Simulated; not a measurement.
The numbers below are computed, except where a source is named.
Species: the hassium ion Hs1.75+. Configuration: [Rn] 5f14 7s2 6d(up 2.25, down 2) (fractional occupations, a model configuration). Code: a radial shooting solver on a logarithmic mesh with Libxc functionals. Model: scalar-relativistic Kohn-Sham, PBEsol, spin-polarised, spherical densities, finite nucleus; Fermi nuclear charge, rms radius 5.97 fm (estimated from 0.836 A^(1/3) + 0.57 fm). Some entries of the table are withheld. Estimate them.

orbital  occ.  eigenvalue (eV)  r(max) (bohr)
1s down     1        -174089.5       0.005806
1s up       1        -174089.5       0.005806
2s up       1        -34825.01        0.03684
2s down     1        -34825.00        0.03684
2p up       3        -26843.40        0.03347
2p down     3        -26843.39        0.03347
3s up       1        -9245.425         0.1060
3s down     1        -9245.422         0.1060
3p up       3        -7103.363         0.1133
3p down     3        -7103.360         0.1133
3d up       5        -5697.538        0.09360
3d down     5        -5697.533        0.09360
4s up       1        -2592.791         0.2348
4s down     1        -2592.785         0.2348
4p up       3        -1898.407         0.2598
4p down     3        -1898.402         0.2598
4d up       5        -1363.014         0.2624
4d down     5        -1363.007         0.2624
4f up       7        -850.5139         0.2219
4f down     7        -850.5077         0.2219
5s up       1        -656.4842         0.4705
5s down     1        -656.4701         0.4705
5p up       3        -427.8860         0.5346
5p down     3        -427.8735         0.5346
5d up       5        -236.7403         0.5903
5d down     5        -236.7276         0.5904
6s up       1        -123.2811         0.9524
6s down     1        -123.2176         0.9522
6p up       3         -65.4722          1.158
6p down     3         -65.3533          1.157
5f up       7         -61.5269            (1)
5f down     7         -61.4964            (2)
7s up       1         -22.4760          2.225
7s down     1         -22.3519          2.227
6d up    2.25         -21.8482          1.552
6d down     2         -21.6946          1.551

Answer. 
(1) 5f up r(max) (bohr): 0.6697
(2) 5f down r(max) (bohr): 0.6697

Run time: the calculation behind this needed 0.79 s of wall time on one thread (processor not recorded).
